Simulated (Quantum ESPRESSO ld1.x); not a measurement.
Rn41+, configuration [Ar] 3d10 4s2 4p5 4d9 4f1 (not the ground configuration). All-electron calculation, scalar-relativistic Kohn-Sham, revPBE, spin-unpolarised, spherical densities, point nucleus. Program: ld1.x of Quantum ESPRESSO 7.5.

Normalised radial functions P(r) = r R(r), r in bohr:

r	3p	4p	4d
0.0009738	0.0155	0.0088	0.0000
0.001107	0.0191	0.0108	0.0001
0.001258	0.0235	0.0133	0.0001
0.00143	0.0290	0.0163	0.0001
0.001638	0.0361	0.0204	0.0002
0.001862	0.0444	0.0250	0.0002
0.002116	0.0545	0.0308	0.0003
0.002405	0.0670	0.0378	0.0005
0.002733	0.0822	0.0464	0.0007
0.003106	0.1008	0.0569	0.0010
0.00353	0.1234	0.0696	0.0014
0.004012	0.1509	0.0851	0.0019
0.00456	0.1841	0.1038	0.0027
0.005183	0.2241	0.1263	0.0038
0.005891	0.2720	0.1532	0.0053
0.006695	0.3289	0.1852	0.0074
0.00761	0.3961	0.2229	0.0103
0.008649	0.4747	0.2669	0.0143
0.00983	0.5656	0.3178	0.0199
0.01117	0.6693	0.3756	0.0276
0.0128	0.7932	0.4444	0.0388
0.01455	0.9216	0.5153	0.0532
0.01653	1.0586	0.5903	0.0726
0.01879	1.1996	0.6667	0.0984
0.02136	1.3377	0.7401	0.1323
0.02427	1.4630	0.8045	0.1763
0.02759	1.5629	0.8522	0.2326
0.03136	1.6214	0.8737	0.3031
0.03564	1.6203	0.8582	0.3897
0.0405	1.5407	0.7944	0.4930
0.04604	1.3647	0.6727	0.6125
0.05232	1.0792	0.4867	0.7448
0.05947	0.6796	0.2365	0.8834
0.06759	0.1744	-0.0682	1.0173
0.07682	-0.4120	-0.4054	1.1308
0.0873	-1.0376	-0.7397	1.2034
0.1	-1.6807	-1.0384	1.2090
0.1137	-2.1955	-1.2086	1.1216
0.1292	-2.5574	-1.2183	0.9242
0.1468	-2.7189	-1.0317	0.6084
0.1669	-2.6621	-0.6433	0.1830
0.1897	-2.4055	-0.0874	-0.3214
0.2156	-2.0029	0.5594	-0.8519
0.245	-1.5303	1.1903	-1.3398
0.2785	-1.0662	1.6911	-1.7127
0.3165	-0.6717	1.9708	-1.9113
0.3598	-0.3785	1.9894	-1.9080
0.4089	-0.1885	1.7724	-1.7171
0.4647	-0.0817	1.4001	-1.3930
0.5282	-0.0304	0.9779	-1.0137
0.6003	-0.0095	0.5998	-0.6565
0.6823	-0.0024	0.3197	-0.3744
0.7817	-0.0004	0.1380	-0.1762
0.8884	-0.0001	0.0522	-0.0732
1.01	0.0000	0.0162	-0.0253
1.148	0.0000	0.0040	-0.0071
1.304	0.0000	0.0008	-0.0016
1.482	0.0000	0.0001	-0.0003
1.685	0.0000	0.0000	0.0000
1.915	0.0000	0.0000	0.0000

3p: eigenvalue -5400.9 eV, 1 radial node at r = 0.0703 bohr, <r> = 0.165 bohr, 90 % of the charge inside 0.246 bohr. 4p: eigenvalue -2369.2 eV, 2 radial nodes at r = 0.0658, 0.193 bohr, <r> = 0.350 bohr, 90 % of the charge inside 0.500 bohr. 4d: eigenvalue -2082.2 eV, 1 radial node at r = 0.175 bohr, <r> = 0.351 bohr, 90 % of the charge inside 0.511 bohr.

The run behind this needed 0.81 s of wall time on one thread (processor not recorded).
